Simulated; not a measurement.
Minus the highest occupied eigenvalue as an estimate of the ionisation energy, Al to Al12+. The LB94 potential has the -1/r tail that LDA and GGA lack but no energy functional. Method: non-relativistic Kohn-Sham, LB94 model potential, spin-polarised, spherical densities, point nucleus; open shells are filled with parallel spins first; computed with a radial shooting solver on a logarithmic mesh with Libxc functionals.

| species | configuration | HOMO | -e(HOMO) (eV) | <r> (bohr) | IE, NIST (eV) | kind |
|---|---|---|---|---|---|---|
| Al | [Ne] 3s2 3p1 | 3p up | 5.879 | 3.30 | 5.986 | exp. |
| Al+ | [Ne] 3s2 | 3s | 19.181 | 2.31 | 18.829 | exp. |
| Al2+ | [Ne] 3s1 | 3s up | 29.415 | 2.14 | 28.448 | exp. |
| Al3+ | [Ne] | 2p | 117.34 | 0.596 | 119.99 | exp. |
| Al4+ | [He] 2s2 2p5 | 2p down | 151.26 | 0.566 | 153.83 | semi-emp. |
| Al5+ | [He] 2s2 2p4 | 2p down | 187.51 | 0.540 | 190.49 | semi-emp. |
| Al6+ | [He] 2s2 2p3 | 2p up | 236.42 | 0.511 | 241.8 | semi-emp. |
| Al7+ | [He] 2s2 2p2 | 2p up | 279.58 | 0.490 | 284.6 | semi-emp. |
| Al8+ | [He] 2s2 2p1 | 2p up | 324.75 | 0.470 | 330.21 | semi-emp. |
| Al9+ | [He] 2s2 | 2s | 392.83 | 0.524 | 398.7 | semi-emp. |
| Al10+ | [He] 2s1 | 2s up | 438.99 | 0.512 | 442.01 | theory |
| Al11+ | [He] | 1s | 2056.3 | 0.119 | 2086.0 | theory |
| Al12+ | 1s1 | 1s up | 2269.7 | 0.116 | 2304.1 | theory |

Reference values: NIST Atomic Spectra Database (exp. = measured, semi-emp. = semi-empirical, theory = theoretical value adopted there). Open shells are spherical and high-spin; term and fine-structure splittings are not resolved.

Run times: 13 timed runs behind this needed 0.02 to 3.6 s of wall time each (median 0.08 s), on one thread (processor not recorded).
